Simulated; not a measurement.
Isolated molecules relaxed with PBE0-D4/def2-TZVP; ΔE leaves out vibrations. CBS: MP2 limit from def2 TZ/QZ plus the TZ coupled-cluster correction, frozen cores. This one scheme is used for every species. Functionals use def2-TZVPP. HSE06 is defined as in plane-wave codes. For Se outer-core shells are correlated without core-valence functions, which leaves a few kJ/mol of doubt a bond. Scalar relativity is left out up to krypton. Each species was taken in one conformer, which may not be the lowest.

Reaction (ligand exchange at a B–N bond): `CB(N)F` + `C[SeH]` → `C[Se]B(C)F` + NH₃

Question: Is it downhill or uphill in electronic energy at CCSD(T)/CBS, and by how much? (Estimate.)

Answer: Computed: Uphill: ΔE = +12.5 kcal/mol.

Question: What do these levels give: revPBE-D4, HSE06-D4, ωB97M-V, revPBE, CCSD/def2-SVP, HF/def2-QZVPP? (Best estimate.)

Answer: The calculation gave: revPBE-D4 11.3, HSE06-D4 13.1, ωB97M-V 14.5, revPBE 12.9, CCSD/def2-SVP 18.1, HF/def2-QZVPP 18.5 kcal/mol.

Largest T1 diagnostic among the species: 0.011.

The D4 term adds −1.7 kcal/mol with B3LYP and −1.0 kcal/mol with PBE0; it sums over pairs of atoms, weighted by their polarisabilities, and B3LYP, whose exchange is more repulsive, gets the larger term. At CCSD(T), def2-SVP lies +4.7 kcal/mol from the extrapolated value and def2-TZVPP +0.6 kcal/mol. In def2-TZVPP, CCSD(T) changes the Hartree–Fock value by −5.2 kcal/mol (the triples alone add −1.0 kcal/mol) and MP2 changes it by −6.3 kcal/mol.

B3LYP here is the variant with VWN-RPA as its local correlation; programs differ in this.

Wall times of runs on species here (4 to 11 atoms): revPBE-D4/def2-TZVPP single point (4 runs), 0.56 to 4.1 s each; PBE0-D4/def2-TZVP vibrational analysis (4 runs), 7.5 s to 5.4 min each. They ran on 2 to 4 threads of AMD EPYC 7R13 (where recorded). Some hosts were shared, so the times are rough. The program was a development build.
